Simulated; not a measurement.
Reactions of CH7BFNSi, SMILES `CNB(F)[SiH3]`.

Computed with an electronic-structure code on PBE0-D4/def2-TZVP structures; ΔE is electronic, products minus reactants. CBS: MP2 limit from def2 TZ/QZ plus the TZ coupled-cluster correction, frozen cores. This one scheme is used for every species. DFT in def2-TZVPP. def2 core potentials past Kr. For Ga, Se, Te outer-core shells are correlated without core-valence functions, which leaves a few kJ/mol of doubt a bond. Scalar relativity is left out up to krypton. Each species was taken in one conformer, which may not be the lowest.

| reaction | ωB97M-V (kJ/mol) | PBE-D4 (kJ/mol) | r2SCAN-D4 (kJ/mol) |
| --- | --- | --- | --- |
| `CNB(F)[SiH3]` + boron trifluoride → `FB(F)[SiH3]` + `CNB(F)F` | -1 | 2 | 1 |
| `CNB(F)[SiH3]` + `CO[SiH](S)Cl` → `CO[SiH](Cl)SC` + `NB(F)[SiH3]` | -24 | -24 | -25 |
| `CNB(F)[SiH3]` + trifluoromethane → `FC(F)[SiH3]` + `CNB(F)F` | -147 | -130 | -141 |
| `CNB(F)[SiH3]` + `N=C(F)O[SiH3]` → `N=C([SiH3])O[SiH3]` + `CNB(F)F` | -205 | -186 | -198 |
| `CNB(F)[SiH3]` + `[OH][Ga]([Cl])[Cl]` → `[SiH3][O][Ga]([Cl])[Cl]` + `CNBF` | -120 | -93 | -113 |
| `CNB(F)[SiH3]` + `[CH3][AlH][TeH]` → `[CH3][AlH][Te][SiH3]` + `CNBF` | -85 | -77 | -83 |
| `CNB(F)[SiH3]` + `OC(F)[TeH]` → `OC([SiH3])[TeH]` + `CNB(F)F` | -199 | -177 | -192 |
| `CNB(F)[SiH3]` + H₂Se → `FB([SiH3])[SeH]` + CH₃NH₂ | 73 | 64 | 66 |
| `CNB(F)[SiH3]` + trisilane → `C[SiH]([SiH3])[SiH3]` + `NB(F)[SiH3]` | -72 | -69 | -73 |
| `CNB(F)[SiH3]` + `CO[SiH2]N` → `CO[SiH](N)[SiH3]` + `CNBF` | -14 | -19 | -17 |

(1) Give the CCSD(T)/CBS values in the same order. (An estimate is asked.)

Largest T1 diagnostic: 0.014, for `N=C([SiH3])O[SiH3]`.

Answers

(1) Computed: 1, -25, -149, -213, -121, -88, -207, 65, -71, -15 kJ/mol.

Wall-clock times of runs on species here (3 to 14 atoms): PBE-D4/def2-TZVPP single point (25 runs), 0.45 to 6 s each on 2 to 4 threads, plus one NVIDIA H100 GPU for 2 of the runs; PBE0-D4/def2-TZVP vibrational analysis (17 runs), 4.5 s to 3.7 min each on 2 to 4 threads, plus one NVIDIA H100 GPU for one of the runs. They ran on various AMD EPYC, Arm Neoverse and Intel Xeon processors (where recorded). Some hosts and some GPUs were shared, and the program was a development build.
